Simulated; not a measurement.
## Molecular dynamics of Si20H10NF3

input.yaml

```yaml
accuracy: low
crystal:
  lattice:
    - [7.67918, 0.0, 0.0]
    - [0.0, 7.67918, 0.0]
    - [0.0, 0.0, 21.254362]
  atoms:
    - { symbol: H, position: [0.409392, 0.0, 0.0470492] }
    - { symbol: H, position: [0.090608, 0.0, 0.0470492] }
    - { symbol: H, position: [0.909392, 0.0, 0.0470492] }
    - { symbol: H, position: [0.590608, 0.0, 0.0470492] }
    - { symbol: H, position: [0.409392, 0.5, 0.0470492] }
    - { symbol: H, position: [0.090608, 0.5, 0.0470492] }
    - { symbol: H, position: [0.909392, 0.5, 0.0470492] }
    - { symbol: H, position: [0.590608, 0.5, 0.0470492] }
    - { symbol: Si, position: [0.25, 0.0, 0.0877702] }
    - { symbol: Si, position: [0.75, 0.0, 0.0877702] }
    - { symbol: Si, position: [0.25, 0.5, 0.0877702] }
    - { symbol: Si, position: [0.75, 0.5, 0.0877702] }
    - { symbol: Si, position: [0.25, 0.25, 0.1516395] }
    - { symbol: Si, position: [0.75, 0.25, 0.1516395] }
    - { symbol: Si, position: [0.25, 0.75, 0.1516395] }
    - { symbol: Si, position: [0.75, 0.75, 0.1516395] }
    - { symbol: Si, position: [0.0, 0.25, 0.2155087] }
    - { symbol: Si, position: [0.5, 0.25, 0.2155087] }
    - { symbol: Si, position: [0.0, 0.75, 0.2155087] }
    - { symbol: Si, position: [0.5, 0.75, 0.2155087] }
    - { symbol: Si, position: [0.0, 0.0, 0.2793779] }
    - { symbol: Si, position: [0.5, 0.0, 0.2793779] }
    - { symbol: Si, position: [0.0, 0.5, 0.2793779] }
    - { symbol: Si, position: [0.5, 0.5, 0.2793779] }
    - { symbol: Si, position: [0.25, 0.0969069, 0.3413652] }
    - { symbol: Si, position: [0.75, 0.0969069, 0.3413652] }
    - { symbol: Si, position: [0.25, 0.4030931, 0.3244275] }
    - { symbol: Si, position: [0.75, 0.4030931, 0.3244275] }
    - { symbol: H, position: [0.25, 0.4689802, 0.3883608] }
    - { symbol: H, position: [0.75, 0.4689802, 0.3883608] }
    - { symbol: "N", position: [0.4131833, 0.8854632, 0.54109] }
    - { symbol: F, position: [0.5900529, 0.8621115, 0.5507586] }
    - { symbol: F, position: [0.3449712, 1.0503082, 0.5507586] }
    - { symbol: F, position: [0.3045259, 0.7439701, 0.5507586] }
basis:
  ecutwfc: 420.0
kpoints:
  mp_grid: { grid: [1, 1, 1] }
hamiltonian:
  xc: pbe
  pseudopotentials: { kind: paw, paw: { folder: soft_1 } }
scf:
  occupations: { method: fermi_dirac, width: 0.05 }
  lower_state_search: "off"
md:
  timestep: 0.5
  n_steps: 370
  ensemble: nve
  initial_velocities: zero
  seed: 957848
  initial_site_velocities:
    - { site: 30, velocity: [0.003351, 0.0, -0.003994] }
    - { site: 31, velocity: [0.003351, 0.0, -0.003994] }
    - { site: 32, velocity: [0.003351, 0.0, -0.003994] }
    - { site: 33, velocity: [0.003351, 0.0, -0.003994] }
  constraints: [{ sites: [0, 1, 2, 3, 4, 5, 6, 7, 8, 9, 10, 11] }]
```

Run as:

```bash
$ dft run input.yaml --threads 1 --pin off --max-ram 3072MiB --backend cpu --events-out ev --progress --plain --runs-dir out
```

It starts from an unrelaxed structure (largest force component 9.23 eV/Å).

Output, in part (step lines):

```
md step     0: t =     0.00 fs  T =    35.2 K  F+E_penalty+E_count = -15661.92977451 eV  E_kin = 0.100011 eV  conserved = -15661.82976304 eV  (21 SCF iters)
md step     1: t =     0.50 fs  T =    39.7 K  F+E_penalty+E_count = -15661.94268716 eV  E_kin = 0.112894 eV  conserved = -15661.82979305 eV  (7 SCF iters)
md step     2: t =     1.00 fs  T =    53.1 K  F+E_penalty+E_count = -15661.98084551 eV  E_kin = 0.150969 eV  conserved = -15661.82987671 eV  (7 SCF iters)
md step     3: t =     1.50 fs  T =    74.9 K  F+E_penalty+E_count = -15662.04291419 eV  E_kin = 0.212916 eV  conserved = -15661.82999834 eV  (7 SCF iters)
md step     4: t =     2.00 fs  T =   104.4 K  F+E_penalty+E_count = -15662.12695027 eV  E_kin = 0.296810 eV  conserved = -15661.83013993 eV  (7 SCF iters)
md step     5: t =     2.50 fs  T =   140.8 K  F+E_penalty+E_count = -15662.23069654 eV  E_kin = 0.400406 eV  conserved = -15661.83029032 eV  (5 SCF iters)
md step     6: t =     3.00 fs  T =   183.3 K  F+E_penalty+E_count = -15662.35180678 eV  E_kin = 0.521363 eV  conserved = -15661.83044334 eV  (3 SCF iters)
md step     7: t =     3.50 fs  T =   231.2 K  F+E_penalty+E_count = -15662.48794693 eV  E_kin = 0.657347 eV  conserved = -15661.83059956 eV  (3 SCF iters)
[... lines left out ...]
```

The steps, from the saved trajectory:

```json
{"time (fs)": "0", "T (K)": "35", "potential energy less start (eV)": "0.000", "conserved less start (meV/atom)": "0.00"}
{"time (fs)": "6", "T (K)": "519", "potential energy less start (eV)": "-1.377", "conserved less start (meV/atom)": "-0.06"}
{"time (fs)": "12", "T (K)": "886", "potential energy less start (eV)": "-2.421", "conserved less start (meV/atom)": "-0.09"}
{"time (fs)": "18", "T (K)": "545", "potential energy less start (eV)": "-1.452", "conserved less start (meV/atom)": "-0.03"}
{"time (fs)": "24", "T (K)": "638", "potential energy less start (eV)": "-1.714", "conserved less start (meV/atom)": "-0.03"}
{"time (fs)": "30", "T (K)": "932", "potential energy less start (eV)": "-2.554", "conserved less start (meV/atom)": "-0.14"}
{"time (fs)": "36", "T (K)": "494", "potential energy less start (eV)": "-1.305", "conserved less start (meV/atom)": "-0.01"}
{"time (fs)": "42", "T (K)": "1000", "potential energy less start (eV)": "-2.747", "conserved less start (meV/atom)": "-0.10"}
{"time (fs)": "48", "T (K)": "701", "potential energy less start (eV)": "-1.895", "conserved less start (meV/atom)": "-0.03"}
{"time (fs)": "54", "T (K)": "359", "potential energy less start (eV)": "-0.921", "conserved less start (meV/atom)": "-0.03"}
{"time (fs)": "60", "T (K)": "429", "potential energy less start (eV)": "-1.122", "conserved less start (meV/atom)": "-0.04"}
{"time (fs)": "66", "T (K)": "655", "potential energy less start (eV)": "-1.764", "conserved less start (meV/atom)": "-0.06"}
{"time (fs)": "72", "T (K)": "547", "potential energy less start (eV)": "-1.456", "conserved less start (meV/atom)": "-0.04"}
{"time (fs)": "78", "T (K)": "457", "potential energy less start (eV)": "-1.201", "conserved less start (meV/atom)": "-0.02"}
{"time (fs)": "84", "T (K)": "930", "potential energy less start (eV)": "-2.549", "conserved less start (meV/atom)": "-0.09"}
{"time (fs)": "90", "T (K)": "738", "potential energy less start (eV)": "-2.001", "conserved less start (meV/atom)": "-0.06"}
{"time (fs)": "96", "T (K)": "273", "potential energy less start (eV)": "-0.676", "conserved less start (meV/atom)": "-0.01"}
{"time (fs)": "102", "T (K)": "595", "potential energy less start (eV)": "-1.594", "conserved less start (meV/atom)": "-0.05"}
{"time (fs)": "108", "T (K)": "942", "potential energy less start (eV)": "-2.581", "conserved less start (meV/atom)": "-0.08"}
{"time (fs)": "114", "T (K)": "836", "potential energy less start (eV)": "-2.279", "conserved less start (meV/atom)": "-0.05"}
{"time (fs)": "120", "T (K)": "706", "potential energy less start (eV)": "-1.908", "conserved less start (meV/atom)": "-0.04"}
{"time (fs)": "126", "T (K)": "464", "potential energy less start (eV)": "-1.220", "conserved less start (meV/atom)": "-0.03"}
{"time (fs)": "132", "T (K)": "287", "potential energy less start (eV)": "-0.717", "conserved less start (meV/atom)": "-0.03"}
{"time (fs)": "138", "T (K)": "392", "potential energy less start (eV)": "-1.017", "conserved less start (meV/atom)": "-0.04"}
{"time (fs)": "144", "T (K)": "622", "potential energy less start (eV)": "-1.672", "conserved less start (meV/atom)": "-0.05"}
{"time (fs)": "150", "T (K)": "577", "potential energy less start (eV)": "-1.541", "conserved less start (meV/atom)": "-0.03"}
{"time (fs)": "156", "T (K)": "813", "potential energy less start (eV)": "-2.215", "conserved less start (meV/atom)": "-0.06"}
{"time (fs)": "162", "T (K)": "995", "potential energy less start (eV)": "-2.732", "conserved less start (meV/atom)": "-0.09"}
{"time (fs)": "168", "T (K)": "453", "potential energy less start (eV)": "-1.190", "conserved less start (meV/atom)": "-0.03"}
{"time (fs)": "174", "T (K)": "283", "potential energy less start (eV)": "-0.705", "conserved less start (meV/atom)": "-0.01"}
{"time (fs)": "180", "T (K)": "779", "potential energy less start (eV)": "-2.117", "conserved less start (meV/atom)": "-0.06"}
```

All steps were run. The conserved energy stayed within 0.14 meV per atom of its start (net change -0.072 meV per atom), so the integration is sound. A run of 0.18 ps of so small a system gives no equilibrium averages. Limits of this set-up: coarse k mesh, slab without dipole correction, no dispersion correction for a molecule that may bind weakly, low accuracy level.

Mean squared displacements from the first frame to the last: H 0.01 Å², Si 0.02 Å², N 1.82 Å², F 0.95 Å².

Last frame:

```xyz
34
Lattice="7.6792 0.0000 0.0000 0.0000 7.6792 0.0000 0.0000 0.0000 21.2544" Properties=species:S:1:pos:R:3
H 3.144 0.000 1.000
H 0.696 0.000 1.000
H 6.983 0.000 1.000
H 4.535 0.000 1.000
H 3.144 3.840 1.000
H 0.696 3.840 1.000
H 6.983 3.840 1.000
H 4.535 3.840 1.000
Si 1.920 0.000 1.865
Si 5.759 0.000 1.865
Si 1.920 3.840 1.865
Si 5.759 3.840 1.865
Si 1.920 1.916 3.154
Si 5.760 1.921 3.149
Si 1.920 5.739 3.169
Si 5.760 5.738 3.169
Si -0.010 2.033 4.447
Si 3.851 2.033 4.445
Si -0.001 5.739 4.539
Si 3.841 5.739 4.539
Si 0.037 0.026 5.812
Si 3.805 0.026 5.810
Si 0.010 3.779 5.885
Si 3.831 3.779 5.883
Si 1.921 0.613 7.103
Si 5.759 0.661 6.894
Si 1.921 3.051 6.880
Si 5.760 3.092 6.852
H 1.923 3.529 8.370
H 5.758 3.463 8.374
N 3.827 6.913 10.325
F 5.043 6.666 10.950
F 3.329 7.970 10.970
F 2.962 5.737 10.929
```

The run took 40 min on 1 thread of Arm Neoverse V1, with other jobs on the host, peak memory 0.88 GiB.
